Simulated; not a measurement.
The numbers below are computed, except where a source is named.
Bi I, configuration [Hg] 6p2.5 7s0.5 (fractional occupations, a model configuration). Code: a radial shooting solver on a logarithmic mesh with Libxc functionals. Model: scalar-relativistic Kohn-Sham, PBE, spin-polarised, spherical densities, point nucleus; open shells are filled with parallel spins first (spin-orbit coupling, left out, can overturn this in heavy ions).

Local quantities along the radius. ELF = 1/(1 + alpha^2) is the electron localisation function; alpha = (tau - tau_W)/tau_unif compares the Pauli kinetic energy density with that of the uniform gas (summed over spins); 4 pi r^2 rho is in e/bohr; -r V(r) is the screened charge that the Kohn-Sham potential of spin up presents (atomic units); r v_xc is r times the local exchange-correlation potential of spin up (hartree bohr). tau is taken from the large components.

r (bohr)     ELF     alpha  4 pi r^2 rho  -r V(r)   r v_xc
0.0006063  1.000   0.01975         6.376    82.74  -0.1278
0.0008483  1.000   0.02114         10.44    82.59  -0.1411
0.001187   0.999   0.02340         16.83    82.40  -0.1616
0.001661   0.999   0.02706         26.50    82.13  -0.1912
0.002306   0.999   0.03298         40.04    81.76  -0.2298
0.003227   0.998   0.04356         58.48    81.25  -0.2792
0.004516   0.996   0.06363         80.33    80.55  -0.3369
0.006319   0.989    0.1059         101.5    79.59  -0.3987
0.008842   0.959    0.2069         114.9    78.31  -0.4564
0.01237    0.818    0.4719         114.5    76.62  -0.5001
0.01718    0.479     1.042         105.3    74.47  -0.5267
0.02404    0.338     1.398         106.4    71.64  -0.5673
0.03363    0.568    0.8714         133.1    68.12  -0.7150
0.04707    0.743    0.5888         157.8    63.74  -0.8631
0.06586    0.550    0.9045         140.4    58.42  -0.9023
0.09216    0.360     1.333         124.6    52.18  -0.9336
0.1279     0.660    0.7184         147.4    45.43   -1.176
0.179      0.592    0.8302         120.1    37.89   -1.209
0.2505     0.307     1.504         84.48    30.06   -1.139
0.3506     0.696    0.6613         100.4    22.56   -1.468
0.4906     0.560    0.8858         63.48    15.96   -1.381
0.6865     0.337     1.403         30.84    10.80   -1.186
0.9606     0.658    0.7203         23.23    6.967   -1.291
1.333      0.515    0.9707         12.05    4.251   -1.150
1.866      0.382     1.271         4.928    2.580   -1.008
2.611      0.579    0.8525         2.154    1.694  -0.9690
3.654      0.492     1.015        0.7606    1.098  -0.7854
5.113      0.159     2.296        0.2205   0.7241  -0.5939
7.155      0.326     1.438       0.08668   0.5475  -0.5037
9.932      0.914    0.3074       0.02992   0.4196  -0.4104
13.9       0.997   0.05061      0.004439   0.3365  -0.3357
19.45      1.000  0.008459     0.0001706   0.1423  -0.1423

On this mesh the ELF has minima near r = 0.024, 0.092, 0.25, 0.69, 1.9, 5.1 bohr, which separate the shells, and maxima near 0.047 (0.74), 0.15 (0.71), 0.41 (0.70), 0.96 (0.66), 3.1 (0.60).

Cost: the calculation behind this took 0.32 s on one thread (processor not recorded).
